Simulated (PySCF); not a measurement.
A PySCF script (with the pyscf-properties extension) for the NMR shieldings of `C1=C[CH2][Ge@H]([SiH]2CC2)[O]C1`, C$_{6}$H$_{12}$GeOSi, on a GFN2-xTB geometry:

```python
import basis_set_exchange as bse
import numpy as np
from pyscf import gto, dft
from pyscf.prop import nmr

atoms = """
C    -3.102603    0.209168    0.531222
C    -2.761378   -0.333299   -0.628450
C    -1.375105   -0.666431   -1.084332
Ge   -0.087986    0.567418   -0.181360
Si    2.061161   -0.005301    0.540749
C     3.556646    0.439136   -0.526847
C     3.173077   -1.036435   -0.592074
O    -0.823761    0.604965    1.438387
C    -2.211199    0.659849    1.645383
H    -4.149532    0.376704    0.751448
H    -3.550064   -0.583963   -1.330160
H    -1.320954   -0.620055   -2.171779
H    -1.133264   -1.693580   -0.794588
H    -0.303159    1.971955   -0.790736
H     2.293568   -0.153679    1.974973
H     3.427823    1.001427   -1.440927
H     4.506034    0.652644   -0.060721
H     2.815607   -1.388451   -1.549851
H     3.891113   -1.719629   -0.164745
H    -2.423346    0.041829    2.530556
H    -2.491599    1.692671    1.903382
"""
names = dict.fromkeys(["C", "Ge", "Si", "O", "H"], "pcSseg-1")
basis = {el: gto.basis.parse(bse.get_basis(n, elements=[el], fmt="nwchem")) for el, n in names.items()}
mol = gto.M(atom=atoms, basis=basis, charge=0, verbose=0)
mf = dft.RKS(mol, xc="PBE0")
mf.grids.level = 2
mf.grids.alignment = dft.numint.BLKSIZE   # the property module wants whole blocks of grid points
mf.conv_tol = 1e-9
mf.kernel()

calc = nmr.RKS(mf)   # GIAO
C = mf.mo_coeff
Co = C[:, mf.mo_occ > 0]
resp = mf.gen_response(singlet=True, hermi=2)
def vind(x):   # induced exchange potential for any number of trial vectors
    d = np.einsum("pi,xij,qj->xpq", C, 2 * x.reshape(-1, C.shape[1], Co.shape[1]), Co, optimize=True)
    return np.einsum("xpq,pi,qj->xij", resp(d - d.transpose(0, 2, 1)), C, Co, optimize=True).ravel()
mo1, _ = nmr.rhf.solve_mo1(calc, with_cphf=vind)
sigma = calc.kernel(mo1)
for i, s in enumerate(sigma):   # ppm
    w = np.linalg.eigvalsh((s + s.T) / 2)
    print("%2d %-2s iso %8.1f  s11 %8.1f  s22 %8.1f  s33 %8.1f" % (i, mol.atom_pure_symbol(i), w.mean(), *w))
```

Question: What does it print?

Answer: 
```
 0 C  iso     47.7  s11    -68.6  s22     57.9  s33    153.8
 1 C  iso     59.2  s11    -46.2  s22     60.4  s33    163.3
 2 C  iso    168.9  s11    155.4  s22    167.2  s33    184.0
 3 Ge iso   1359.5  s11   1283.8  s22   1357.3  s33   1437.4
 4 Si iso    510.7  s11    382.8  s22    405.4  s33    743.9
 5 C  iso    190.3  s11    168.9  s22    186.1  s33    216.0
 6 C  iso    191.2  s11    168.5  s22    188.3  s33    216.9
 7 O  iso    329.4  s11    265.9  s22    354.8  s33    367.6
 8 C  iso    116.8  s11     92.2  s22    104.2  s33    154.2
 9 H  iso     25.9  s11     24.3  s22     26.1  s33     27.4
10 H  iso     25.5  s11     22.0  s22     26.8  s33     27.7
11 H  iso     30.1  s11     25.0  s22     28.4  s33     37.0
12 H  iso     29.6  s11     24.6  s22     28.3  s33     35.7
13 H  iso     26.0  s11     19.7  s22     21.1  s33     37.1
14 H  iso     29.1  s11     22.3  s22     26.6  s33     38.4
15 H  iso     31.4  s11     25.9  s22     27.5  s33     40.6
16 H  iso     31.1  s11     25.4  s22     26.3  s33     41.5
17 H  iso     31.3  s11     25.8  s22     27.8  s33     40.4
18 H  iso     31.1  s11     25.3  s22     26.5  s33     41.5
19 H  iso     26.8  s11     21.7  s22     25.5  s33     33.1
20 H  iso     27.0  s11     21.5  s22     25.6  s33     33.9
```

These numbers come from an equivalent density-fitted implementation of the same equations, which agrees with the script to about 0.01 ppm for H and up to a few tenths of a ppm for heavy atoms, so last digits may differ.

Relativistic effects, spin–orbit coupling among them, are left out; they matter for Ge and for the light atoms bonded to it.

Size and cost of the density-fitted run: 244 basis functions, 77 s wall time on 1 thread of an Arm Neoverse V1, shared host; peak memory 1.1 GiB.
